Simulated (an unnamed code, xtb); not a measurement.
## Two isomers of C3H6BNSSi

Structure a: `Bc1scnc1[SiH3]`, a singlet. Structure b: `Bc1ncsc1[SiH3]`, a singlet. Both are isolated molecules in the gas phase, relaxed with B3LYP/def2-SVP; the shapes shown needn't be the lowest conformers.

a (Å):

```xyz
13

C    -2.3543    0.7139    0.4733
C    -2.9676    3.0457    0.9087
C    -1.3715    1.5232    1.0607
B    -2.2852   -0.7583    0.0818
N    -1.7360    2.8218    1.2949
S    -3.7865    1.6917    0.2271
Si    0.3834    0.9715    1.5448
H    -1.2652   -1.3705    0.2808
H    -3.2263   -1.3187   -0.4204
H    -3.4593    4.0178    1.0040
H     1.0846    2.1412    2.1362
H     0.3241   -0.1348    2.5418
H     1.1276    0.4945    0.3447
```

b (Å):

```xyz
13

C    -2.3379    0.9316    0.5772
C    -3.1583    2.9655    0.9458
C    -1.1866    1.5178    1.1209
B    -2.4181   -0.5293    0.1014
N    -3.4316    1.7874    0.4964
S    -1.5132    3.1644    1.5257
Si    0.5136    0.7482    1.4193
H    -1.4440   -1.2376    0.1899
H    -3.4385   -0.9719   -0.3568
H    -3.8638    3.8002    0.9809
H     1.3850    1.7977    2.0189
H     0.4074   -0.3985    2.3617
H     1.1099    0.2905    0.1350
```

Energies in hartree; the thermal terms are from GFN2-xTB frequencies at re-optimised GFN2-xTB minima (ideal gas, soft modes damped towards free rotors, one conformer each, 298.15 K, 1 atm) and include the zero-point energy:

```
                              a           b
E, CCSD(T)/def2-SVP  −883.255838  −883.253222
    E, MP2/def2-SVP  −883.161204  −883.158660
  E, MP2/def2-TZVPP  −883.826824  −883.824640
  zero-point energy     0.078083     0.078142
       H(298 K) − E     0.087561     0.087610
       G(298 K) − E     0.044920     0.045000
```

Q: Correct the CCSD(T) difference for the basis set by the MP2 change, then work out ΔE, ΔE₀, ΔH and ΔG for a → b in kcal/mol (1 Eh = 627.51 kcal/mol) and the equilibrium ratio [b]/[a].

A: 1. Differences b − a: CCSD(T) +0.002616, MP2 in the small set +0.002544, MP2 in the large set +0.002184 Eh.
2. ΔE = +0.002616 + (+0.002184 − (+0.002544)) = +0.002256 Eh = +1.42 kcal/mol.
3. ΔE₀ = ΔE + ΔZPE = +0.002256 + (+0.000059) Eh = +1.45 kcal/mol.
4. ΔH = ΔE + (+0.000049) Eh = +1.45 kcal/mol.
5. ΔG = ΔE + (+0.000080) Eh = +1.47 kcal/mol, so ΔS = (ΔH − ΔG)/T = −0.3 J/(mol K).
6. kT = 0.9442 mEh, so K = [b]/[a] = exp(−ΔG/kT) = exp(−2.47) ≈ 0.084.

Structure a is favoured at this temperature. An error of 1 kcal/mol in ΔG would change K by a factor of 5.4. Mirror images and further conformers aren't counted.

As drawn, both hold the same kinds of bond in the same numbers.

Other levels gave ΔE = +2.0 (GFN2-xTB); +2.0 (HF/STO-3G, GFN2-xTB geometries); +1.8 (r2SCAN-D4/def2-SVP, GFN2-xTB geometries); +1.9 (B3LYP/def2-SVP); +1.6 (HF/def2-SVP); +1.6 (MP2/def2-SVP); +1.6 (CCSD(T)/def2-SVP) kcal/mol. The correlated steps freeze 15 core orbitals. Programs: unnamed code, xtb 6.7.1.

Wall-clock times with 13 atoms in the input: unnamed code (10 runs), 0.2 to 29 s each. They ran on 2 threads of Intel Xeon 6975P-C (Granite Rapids). The times give a sense of scale. The hosts were shared, and the unnamed code was a development build.
